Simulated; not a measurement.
Results of a calculation; reference values are marked as such.
Correlation energies from several functionals, in hartree. Species: He [He]; Bh [Rn] 5f14 6d5 7s2; Mo [Kr] 4d5 5s1; Zn2+ [Ar] 3d10. Code: a radial shooting solver on a logarithmic mesh with Libxc functionals. Model: non-relativistic Kohn-Sham, PBE, spin-polarised, spherical densities, point nucleus. Every spin shell is full or empty, so the densities are truly spherical. Functionals are evaluated on that one density, not self-consistently.

functional,He,Bh,Mo,Zn2+
PW92,-0.11173,-11.543,-3.8153,-2.5728
VWN5,-0.11212,-11.588,-3.8329,-2.5852
Chachiyo,-0.10869,-11.424,-3.7593,-2.5341
PBE,-0.041064,-6.9788,-2.0813,-1.3592
P86,-0.042972,-7.8097,-2.3625,-1.5376
AM05,-0.097180,-10.947,-3.5428,-2.3719
OP (B88),-0.051122,-5.8187,-1.9303,-1.3342
revTPSS,-0.045420,-7.0227,-2.1056,-1.3821
SCAN,-0.037704,-7.0509,-2.0866,-1.3645
r2SCAN,-0.037704,-7.0528,-2.1040,-1.3716

Run times: 4 timed runs behind this took 0.12 to 0.52 s of wall time each, on one thread (processor not recorded).
